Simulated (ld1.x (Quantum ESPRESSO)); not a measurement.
## Varying the ultrasoft potential for neptunium (Np)

Base potential:

ld1.x (Quantum ESPRESSO) 7.5 input, shortened:

```
&input
   title='Np', zed=93., rel=1, dft='PBE', iswitch=3,
   config='[Rn] 5f4 6d1 7s2 7p0'
 /
 &inputp
   pseudotype=3, tm=.true., lloc=-2, rcloc=2.80,
   nlcc=.true., new_core_ps=.true.,
   which_augfun='PSQ', rmatch_augfun=0.95
 /
8
6S  1  0   2.00   0.00  1.80  2.50  0.0
7S  2  0   2.00   0.00  1.80  2.50  0.0
6P  2  1   6.00   0.00  2.30  2.85  0.0
7P  3  1   0.00   0.00  2.30  2.85  0.0
6D  3  2   1.00   0.00  2.45  3.00  0.0
6D  3  2   0.00   3.45  2.45  3.00  0.0
5F  4  3   4.00   0.00  1.05  1.15  0.0
5F  4  3   0.00   0.80  1.05  1.15  0.0
 &test
   configts(1)='5f4 6s2 6p6 6d1 7s2 7p0'
 /
```

All-electron outer shells of the reference configuration (PBE, scalar-relativistic, ld1.x):

| shell | level (eV) | outermost node (bohr) | outermost maximum (bohr) |
| --- | --- | --- | --- |
| 5p | -217.36 | 0.40 | 0.69 |
| 5d | -104.66 | 0.42 | 0.78 |
| 6s | -49.96 | 0.76 | 1.32 |
| 6p | -23.99 | 0.87 | 1.58 |
| 7s | -4.30 | 1.71 | 3.42 |
| 5f | -4.27 | 0.43 | 1.02 |
| 6d | -2.26 | 1.05 | 2.35 |
| 7p | -1.14 | 2.17 | 4.92 |

Cutoffs, loose and tight: the cutoffs (Ry, on a coarse ladder) from which the occupation-weighted sum of valence levels, in a spherical-Bessel basis at the reference potential, stays within 10 and 1 mRy of its value at 400 Ry. They do not see the model core or the augmentation charge, which bear on the density cutoff. Test errors are all-electron minus pseudo excitation energies from the reference, over the configurations 5f4 6s2 6p6 6d1 7s1 7p0; 5f4 6s2 6p6 6d1 7s0 7p0; 5f4 6s2 6p6 6d0 7s0 7p0; 5f4 6s2 6p6 6d1 7s0 7p1; 5f4 6s2 6p6 6d1 7s0 7p2; 5f4 6s2 6p6 6d1 7s1.5 7p0; 5f3 6s2 6p6 6d1 7s2 7p0. A dash means not determined; rows that change the core or the reference have their own tests. The largest error is taken over the tests solved by every variant that gives reliable tests at all: 5f4 6s2 6p6 6d0 7s0 7p0; 5f4 6s2 6p6 6d1 7s0 7p0; 5f4 6s2 6p6 6d1 7s0 7p1; 5f4 6s2 6p6 6d1 7s0 7p2; 5f4 6s2 6p6 6d1 7s1 7p0; 5f4 6s2 6p6 6d1 7s1.5 7p0.

A true bound ghost makes a file unfit for plane-wave use even where its test errors are small: the radial tests pick states by their node count and pass the ghost by.

Cutoffs are not given where the Bessel-basis levels miss the radial ones by over 6 mRy, ghosts where they miss by over 20 mRy; a channel whose overlap is not positive is not tested.

A file whose overlap is not positive is unfit for use, and its test errors describe a broken file.

| change | outcome | cutoff, loose | cutoff, tight | bound ghosts | largest test error (meV) |
| --- | --- | --- | --- | --- | --- |
| base | generated | 100 Ry | 180 Ry | none | -31 |
| fully relativistic | generated | – | – | not determined | -16 |
| functional PBEsol | generated | 100 Ry | 180 Ry | none | -31 |
| wave 5f channel at 0.8 Ry: rcut 1.05, rcutus 1.15 bohr becomes 5f channel at 3.83 Ry: rcut 1.05, rcutus 1.15 bohr | generated | 100 Ry | 180 Ry | none | -31 |
| local potential all-electron potential smoothed inside 1.60 bohr (lloc = -1) | generated, overlap not positive | – | – | s (p not tested, overlap not positive) | -13 |
| waves 6p (bound): rcut 1.80, rcutus 1.90 bohr; 7p (bound): rcut 1.80, rcutus 1.90 bohr | generated | 100 Ry | 180 Ry | none | -31 |

What comes out with this change to the base: core [Rn], valence charge 7; reference 5f4 6d1 7s2 7p0; waves now 7s (bound): rcut 2.15, rcutus 2.80 bohr; 7s channel at 0.45 Ry: rcut 2.15, rcutus 2.80 bohr; 7p (bound): rcut 3.90, rcutus 4.25 bohr; 7p channel at 2.45 Ry: rcut 3.90, rcutus 4.25 bohr; 6d (bound): rcut 1.75, rcutus 2.40 bohr; 6d channel at 3.45 Ry: rcut 1.75, rcutus 2.40 bohr; 5f (bound): rcut 0.45, rcutus 0.50 bohr; 5f channel at 0.8 Ry: rcut 0.45, rcutus 0.50 bohr; local potential all-electron potential smoothed inside 2.40 bohr (lloc = -2); core correction a·sin(br)/r model core inside 0.50 bohr; augmentation PSQ, radius 0.40 bohr?

outcome: failed: find_q: problem finding q. Cause: no Bessel wave vectors were found that match the logarithmic derivative at the chosen radius.

What comes out with this change to the base: reference 5f4 6s2 6p6 6d1 7s1 7p1?

outcome: generated; cutoff, loose: 100 Ry; cutoff, tight: 160 Ry; bound ghosts: none; largest test error (meV): -13.

What comes out with this change to the base: waves 6d (bound): rcut 2.45, rcutus 3.18 bohr; 6d channel at 3.45 Ry: rcut 2.45, rcutus 3.18 bohr?

outcome: generated; cutoff, loose: 100 Ry; cutoff, tight: 160 Ry; bound ghosts: none; largest test error (meV): -37.

Time and hardware: 9 timed runs behind this (1 unconverged or failed) lasted 0.17 to 3.9 s of wall time each (median 2.6 s), on one thread (processor not recorded).
